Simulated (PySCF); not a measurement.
C$_{6}$H$_{16}$N$_{2}$, charge +1, doublet, geometry from GFN2-xTB (a state made from the parent by changing its charge; the spin is typed, not shown lowest). Base run: PySCF with SCAN/STO-3G.

The PySCF input:
```python
from pyscf import gto, scf, dft

mol = gto.M(
    atom='''
C     2.258999   -1.067161    1.113909
N     1.322709   -0.374449    0.278824
C     1.581234    0.984246   -0.070656
C     0.539180   -1.141724   -0.637765
C    -0.726008   -0.403151   -1.145153
N    -1.311649    0.465901   -0.173280
C    -1.468478   -0.051869    1.146697
C    -2.208330    1.486140   -0.630372
H     2.540300   -0.436867    1.956577
H     1.819375   -1.989004    1.491947
H     3.173480   -1.328031    0.566679
H     0.642289    1.550616   -0.023274
H     1.966344    1.079415   -1.092010
H     2.294591    1.424228    0.621165
H     0.258936   -2.077046   -0.145848
H     1.118869   -1.407329   -1.534268
H    -0.487148    0.189965   -2.032003
H    -1.432493   -1.186020   -1.458677
H    -0.477222   -0.185685    1.598520
H    -2.045295    0.637192    1.757888
H    -1.960475   -1.030884    1.148019
H    -3.203397    1.080642   -0.852187
H    -1.824235    1.948820   -1.538322
H    -2.320917    2.250943    0.137020
''',
    basis='sto-3g',
    charge=1,
    spin=1,
    verbose=4,
)

mf = dft.UKS(mol)
mf.xc = 'scan'
mf.kernel()
```

Each row names what was changed in the base input (with any setting that the change needs).

```csv
change,ΔE vs base (mEh),grid points,electrons on the grid
base,0.000,269440,64.99990
grids.prune = dft.gen_grid.sg1_prune,-0.050,119600,65.00057
"grids.atom_grid = (50, 194)",2.420,158640,65.00055
grids.level = 5,2.805,718736,65.00000
"grids.atom_grid = (150, 974)",1.499,1952160,65.00000
grids.level = 0,26.434,18560,65.00304
"grids.atom_grid = (99, 590)",3.846,780696,64.99998
grids.radi_method = delley,2.950,292120,64.99990
small_rho_cutoff = 0,0.000,269440,64.99990
grids.level = 4,0.739,478728,64.99998
grids.level = 7,1.780,1491504,65.00000
```

Open shells are given as the SCF converged; they aren't shown to be the lowest states, and a large step between rows can be another state.
